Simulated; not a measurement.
All-electron atom: neutral copernicium in [Rn] 5f14 6d10 7s1.5 7p0.5 (fractional occupations, a model configuration). Calculated with a radial shooting solver on a logarithmic mesh with Libxc functionals: scalar-relativistic Kohn-Sham, r2SCAN, spin-polarised, spherical densities, finite nucleus; open shells are filled with parallel spins first (spin-orbit coupling, left out, can overturn this in heavy ions); meta-GGA in the generalised Kohn-Sham scheme; Fermi nuclear charge, rms radius 6.07 fm (estimated from 0.836 A^(1/3) + 0.57 fm).

Radial electron density D(r) = 4 pi r^2 rho(r):

r (bohr),D(r) (e/bohr),spin D(r)
0.001997,121.9,0.00225
0.002794,149.6,0.00246
0.003879,170.3,0.00230
0.005428,177.3,0.00164
0.007535,167.3,0.000735
0.01054,150.4,0.000461
0.01464,153.2,0.00202
0.02048,192.5,0.00483
0.02843,232.7,0.00416
0.03979,216.7,-0.00222
0.05568,185.3,-0.00238
0.07729,221.7,0.00589
0.1082,216.1,0.000827
0.1501,159.1,0.00726
0.2101,182.6,0.00181
0.2916,122.8,0.00972
0.4081,73.12,0.0153
0.5665,71.53,-0.00444
0.7928,39.57,0.0782
1.109,21.99,-0.0617
1.54,11.81,0.107
2.155,4.890,0.371
2.992,1.515,0.302
4.186,0.3165,0.147
5.811,0.07164,0.0610
8.132,0.01730,0.0171
11.29,0.002425,0.00242
15.8,0.0001188,0.000119

D(r) has 5 maxima, at r = 0.00521, 0.0310, 0.0907, 0.213, 0.491 bohr, and minima at 0.0122, 0.0552, 0.154, 0.405 bohr, inside which lie 1.77, 10.50, 30.16, 62.77 electrons.

Timing: the run behind this took 0.35 s of wall time on one thread of Intel Xeon Platinum 8375C. The host was shared, so the time is rough.
